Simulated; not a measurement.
An input meant for the cluster Sn₄H₇⁻ (charge -1, singlet; atoms displaced at random, 0.15 Å in each coordinate).

```yaml
crystal:
  periodic: [false, false, false]
  atoms:
    - {symbol: D, position_ang: [-1.731170, -0.649895, -0.218581]}
    - {symbol: Sn, position_ang: [1.847708, -0.231675, -0.337860]}
    - {symbol: Sn, position_ang: [-0.064374, 1.673663, -0.091817]}
    - {symbol: Sn, position_ang: [0.152764, -2.338245, 0.663492]}
    - {symbol: H, position_ang: [3.272901, -0.269255, 0.763337]}
    - {symbol: H, position_ang: [-2.443042, -0.738904, -1.976760]}
    - {symbol: H, position_ang: [0.097379, 2.221862, 1.462172]}
    - {symbol: H, position_ang: [-0.102295, -2.106486, 2.211415]}
    - {symbol: H, position_ang: [2.428076, -0.408426, -1.736475]}
    - {symbol: H, position_ang: [-3.217866, -0.206938, 1.008992]}
    - {symbol: H, position_ang: [0.039326, 2.973545, -1.180845]}
basis:
  gaussian: {orbitals: def2-SVP}
total_charge: -1
hamiltonian: {xc: {name: B2GP-PLYP}}
accuracy: high
scf: {omitted_lower_state_checks: [starts]}
output: {forces: true}
```

```sh
$ dft run in.yaml --threads 4 --pin off --events-out ev --progress --plain --max-ram 4787MiB
```

Problem. Predict how the program answers.

Solution. The input was rejected before any iteration. An element symbol is wrong.
```
Error: YAML parse error: error: line 4 column 16: `D` is not an element symbol (H … Og, case-exact)
 --> <input>:4:16
2 |   periodic: [false, false, false]
3 |   atoms:
4 |     - {symbol: D, position_ang: [-1.731170, -0.649895, -0.218581]}
5 |     - {symbol: Sn, position_ang: [1.847708, -0.231675, -0.337860]}
6 |     - {symbol: Sn, position_ang: [-0.064374, 1.673663, -0.091817]}
```

Run time: the run behind this (11 atoms in its input) lasted 0.05 s of wall time on 4 threads of Arm Neoverse V2. The host was shared, and the program was a development build.
